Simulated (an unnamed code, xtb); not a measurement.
PBE against PBE0 for C3H9Si (SMILES [CH2][SiH](C)C), multiplicity 2. Each level is taken at its own relaxed geometries (xtb for GFN2-xTB; the unnamed code for the rest; where no basis is named, def2-TZVP; DFT functionals carry a dispersion term only where D3 is named).

The structure compared is the lowest at PBE0 among those that both levels reach and that pass the checks made (modes over 15 cm⁻¹, clear bonding, no singlet with degenerate open orbitals and, where defined, T1 under 0.022 for singlets or 0.03 for open shells and <S²> within 0.1 of the pure value). Its geometry at PBE0:

```xyz
13

C     -0.2652     1.8508     0.2804
Si    -0.0908     0.1599    -0.4411
C     -1.3811    -0.9906     0.2815
C      1.6438    -0.4904    -0.1598
H      0.5639     2.5489     0.3557
H     -1.2157     2.2522     0.6207
H     -0.3197     0.2414    -1.9190
H     -1.3190    -1.9809    -0.1769
H     -2.3891    -0.6053     0.1082
H     -1.2450    -1.1068     1.3597
H      1.7723    -1.4696    -0.6281
H      1.8567    -0.5942     0.9072
H      2.3886     0.1849    -0.5884
```
Charge 0, spin multiplicity 2.

| quantity | GFN2-xTB | PBE | PBE0 | PBE − PBE0 |
|---|---|---|---|---|
| mean C–H bond (Å) | 1.083 | 1.098 | 1.091 | +0.007 |
| mean C–Si bond (Å) | 1.886 | 1.875 | 1.865 | +0.010 |
| mean Si–H bond (Å) | 1.480 | 1.509 | 1.498 | +0.011 |
| highest mode (cm⁻¹) | 3134 | 3143 | 3227 | -84 |
| harmonic zero-point energy (kcal/mol) | 65.19 | 63.98 | 65.83 | -1.86 |

The ab initio and DFT runs are unrestricted. Only some starts were tried; other isomers or loose complexes may lie lower. Modes are matched by rank, not by symmetry. 

PBE0 is itself an approximate functional, so these are differences between two approximations. Differences are taken before rounding.
Like structures have the same bonds, angles within 12° and torsions within 30°; open shells and d-metal species must also agree within 0.045 Å and 12 % in the top mode, and such a diatomic may not be both longer by over 0.015 Å and stiffer by over 3 % at one level, to screen out the grossest mismatches of electronic state.
GFN2-xTB: This xTB method has no spin polarisation; the multiplicity only sets the occupations.
Bonds are judged by distance (1.2 times the sum of covalent radii, 1.32 for bridging hydrogen, 1.5 where pieces are held stiffly; atoms across a flat four-ring of two O, N, S or halogen bridges, and doubly bridged s-block atoms, are not joined).
